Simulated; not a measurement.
Input (wB97X-V/def2-TZVPD):

Input:
```yaml
crystal:
  periodic: [false, false, false]
  atoms:
    - {symbol: C, position_ang: [-2.27768496, -0.34772585, -0.48406704]}
    - {symbol: O, position_ang: [-0.85449973, -0.16268489, -0.46731033]}
    - {symbol: C, position_ang: [-0.31255778, 0.04371677, 0.74406184]}
    - {symbol: O, position_ang: [-0.95215966, 0.07703735, 1.76904213]}
    - {symbol: C, position_ang: [1.14975849, 0.22876053, 0.71620496]}
    - {symbol: C, position_ang: [1.97671426, 0.21796843, -0.32280029]}
    - {symbol: F, position_ang: [1.60791027, 0.02782826, -1.58753276]}
    - {symbol: H, position_ang: [-2.53720289, -0.49887169, -1.52781268]}
    - {symbol: H, position_ang: [-2.78110505, 0.53227270, -0.08552718]}
    - {symbol: H, position_ang: [-2.55609744, -1.21616570, 0.11171981]}
    - {symbol: H, position_ang: [1.59325945, 0.39538965, 1.68732073]}
    - {symbol: H, position_ang: [3.04584860, 0.36578175, -0.23215702]}
basis:
  gaussian:
    orbitals: def2-TZVPD
hamiltonian:
  xc: {name: wB97X-V}
output: {forces: true}
```

Output:

```
Functional definition: wB97X-V
integrals: 0.40 GiB planned
1516 factors; their error is unknown
integrals: 0.44 GiB planned
515 factors; integrals over basis functions are off by at most 2.5e-5 eV
0.53 GiB of the device are held for the grids
2.14 GiB of device memory are held for the factors and their scratch space
mean field: 2.42 GiB planned
mean field evaluation 1: about -11035.2765 eV, gradient 5.6e1 eV
mean field evaluation 2: about -11035.5695 eV, gradient 5.8e1 eV
mean field evaluation 4: about -11040.7724 eV, gradient 3.7e0 eV
mean field evaluation 8: about -11040.8150 eV, gradient 1.1e-1 eV
mean field evaluation 16: about -11040.8011 eV, gradient 8.1e-3 eV
mean field -11040.80111367 eV, -405.7419572036 hartree, gradient 1.2e-5 eV, S^2 0.000000; 0 other end points of the search recorded, 0 dependent functions left out
the calculation of the forces begins
reference -11040.80111080 eV, -405.7419570980 hartree; 27, 27 occupied and 286, 286 virtual orbitals, 1516 factors
Total energy: -11040.80111080 eV, -405.7419570980 hartree
Atom 0 at    -2.277685    -0.347726    -0.484067 Å, force     0.150091     0.026228     0.061271 eV/Å
Atom 1 at    -0.854500    -0.162685    -0.467310 Å, force     0.017937     0.014246     0.105815 eV/Å
Atom 2 at    -0.312558     0.043717     0.744062 Å, force    -0.352269    -0.055779    -0.092586 eV/Å
Atom 3 at    -0.952160     0.077037     1.769042 Å, force     0.039967    -0.008022    -0.116700 eV/Å
Atom 4 at     1.149758     0.228761     0.716205 Å, force     0.222176     0.019151    -0.083689 eV/Å
Atom 5 at     1.976714     0.217968    -0.322800 Å, force    -0.177211    -0.025352    -0.022571 eV/Å
Atom 6 at     1.607910     0.027828    -1.587533 Å, force    -0.005872     0.005207     0.052852 eV/Å
Atom 7 at    -2.537203    -0.498872    -1.527813 Å, force    -0.021979    -0.012485    -0.085598 eV/Å
Atom 8 at    -2.781105     0.532273    -0.085527 Å, force    -0.024649     0.077361     0.030806 eV/Å
Atom 9 at    -2.556097    -1.216166     0.111720 Å, force    -0.005380    -0.072369     0.047697 eV/Å
Atom 10 at     1.593259     0.395390     1.687321 Å, force     0.052536     0.016390     0.085350 eV/Å
Atom 11 at     3.045849     0.365782    -0.232157 Å, force     0.104654     0.015425     0.017351 eV/Å
Dipole moment:     0.219022     0.002562    -0.227135 e Å
```
